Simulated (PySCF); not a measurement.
CH7ClGeO2Si

The system: CH7ClGeO2Si, a small molecule; neutral, singlet. The structure, one conformer, was relaxed in the gas phase by PBE0-D3(BJ)/def2-SVP. No frequency run checks that it is a minimum.

SMILES: OC([SiH3])(Cl)[O][GeH3]

```xyz
13

C     0.690   -0.158    0.612
Si    0.286    1.719    0.699
O     0.487   -0.777   -0.574
Ge   -1.117   -1.366   -1.199
O     1.940   -0.384    1.062
Cl   -0.587   -0.909    1.882
H    -1.120    1.910    0.247
H     1.210    2.433   -0.233
H     0.474    2.204    2.092
H    -2.199   -0.329   -0.880
H    -0.822   -1.449   -2.703
H    -1.396   -2.748   -0.602
H     2.177   -1.293    0.820
```
Atoms count from 1 in this order.

Shieldings: GIAO PBE0/pcSseg-1. Shifts are against computed references at the same level: C TMS (σ 184.4 ppm), H TMS (σ 31.27 ppm), Si TMS (σ 352.0 ppm). Core levels by delta-SCF with SCAN, pcX-2 on the ionised atom and pcseg-1 elsewhere, spin-free X2C (2p3/2 is the spin-free 2p value less a third of a first-order spin-orbit splitting); from the vacuum level, for chosen atoms.

Question: Give the NMR and core-level values of the distinct atoms.

Answer: 
| atoms | bonded to | σ (ppm) | δ (ppm) | core level (eV) |
| --- | --- | --- | --- | --- |
| C1 | 1 Cl + 2 O + 1 Si | 49.9 | 134.5 | 1s 294.66 |
| Si2 | 1 C + 3 H | 417.6 | -65.6 | 2p3/2 106.99 |
| O3 | 1 C + 1 Ge | 192.0 | - | 1s 538.42 |
| Ge4 | 1 O + 3 H | 1420.6 | - | - |
| O5 | 1 C + 1 H | 157.8 | - | 1s 539.65 |
| Cl6 | 1 C | 529.4 | - | 2p3/2 204.74 |
| H7 H8 H9 | 1 Si | 27.07 | 4.19 | - |
| H10 H11 H12 | 1 Ge | 26.04 | 5.23 | - |
| H13 | 1 O | 27.72 | 3.55 | - |

Values are those of this one static structure, with the three H of a rotating XH3 group averaged; atoms that internal rotation interchanges would show their mean in an NMR spectrum.

The core-hole state of C1 is spin-contaminated (⟨S²⟩ 0.79 against 0.75 for a pure doublet), so that value and differences from it are less sure.

Question: Which of O3, O5 holds its core electrons tightest, and by how much against the loosest?

Answer: O5 (bonded to 1 C + 1 H), by 1.23 eV over O3 (bonded to 1 C + 1 Ge).

Question: By CAM-B3LYP/def2-SVPD (TDDFT singlets, Tamm-Dancoff triplets, ionisation by delta-SCF), where does absorption start, and what does vertical ionisation take?

Answer: The lowest singlet lies at 6.19 eV (f 0.052), the strongest of the first 6 at 7.03 eV (f 0.055), the lowest triplet at 5.29 eV; vertical ionisation takes 9.91 eV.

Shieldings and excitations lack spin-orbit coupling, which matters at and next to atoms heavier than Zn.

The 3 runs behind this took 6.7 min in all, one thread each of Arm Neoverse V1 on a shared host, launched as `OMP_NUM_THREADS=1 python cluster_run.py task.json out`.
